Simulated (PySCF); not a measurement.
Isomers C$_{5}$H$_{10}$O$_{4}$Si:

A. SMILES CC(C)OC(=O)C(=O)O[SiH3]
B. `CC(=O)O[SiH]1OCCCO1`
C. `O(CCC)C(=O)C(=O)O[SiH3]`

Spectrum 1. 1H NMR (500 MHz, computed): δ 5.14 (s, 1H), 4.40 (m, 2H), 4.25 (m, 2H), 2.28 (m, 1H), 2.05 (s, 3H), 1.27 (m, 1H). 13C{1H} NMR (computed): δ 174.9 (C), 67.1 (CH2), 35.7 (CH2), 24.6 (CH3).

Spectrum 2. 1H NMR (500 MHz, computed): δ 5.17 (sept, 1H), 4.95 (s, 3H), 1.39 (d, 6H). 13C{1H} NMR (computed): δ 163.2 (C), 163.1 (C), 72.7 (CH), 23.2 (CH3).

Spectrum 3. 1H NMR (500 MHz, computed): δ 4.93 (s, 3H), 4.39 (t, 2H), 1.76 (m, 2H), 0.99 (t, 3H). 13C{1H} NMR (computed): δ 166.1 (C), 165.2 (C), 70.5 (CH2), 25.7 (CH2), 11.1 (CH3).

- shieldings: GIAO PBE0/pcSseg-1
- geometry from GFN2-xTB
- run in PySCF
- gas phase, averaged over atoms made equivalent by symmetry, fast rotation or ring inversion, relativity neglected, single conformer

δ = σ(ref) − σ, references computed at the same level: 1H (31.72 ppm) and 13C (186.93 ppm) vs TMS. Where no couplings were computed, multiplicities follow the n + 1 count of equivalent neighbours, and m marks all less simple cases (inequivalent or close neighbours, rings, F or P nearby). Shifts are as computed. Against solution values, carbons near 30 ppm lie about +3 ppm off and those near 130 ppm about +5 ppm. Of 1211 compounds with measured shifts, 218 miss one by over three times the rms of a fit or turn the order of signals round; such compounds aren't used in these exercises.

Problem. Match each spectrum to its structure.

Solution. 1–B, 2–A, 3–C.

- Spectrum 1 (B): 4 13C signals; δC 67.1 is an sp3 CH2 bonded to O; δC 35.7 is an sp3 CH2 in a ring.
- Spectrum 2 (A): 4 13C signals; δC 163.1 is an ester carbonyl carbon; δC 72.7 is an sp3 CH bonded to O.
- Spectrum 3 (C): 5 13C signals; δC 166.1 is an ester carbonyl carbon; δC 70.5 is an sp3 CH2 bonded to O.

Time and hardware: 3 timed runs behind this (PBE0/pcSseg-1 NMR shielding; inputs of 20 atoms) took 38 to 90 s of wall time each, on one thread of Arm Neoverse V2 (where recorded). Some hosts were shared with other jobs, which can slow a run.
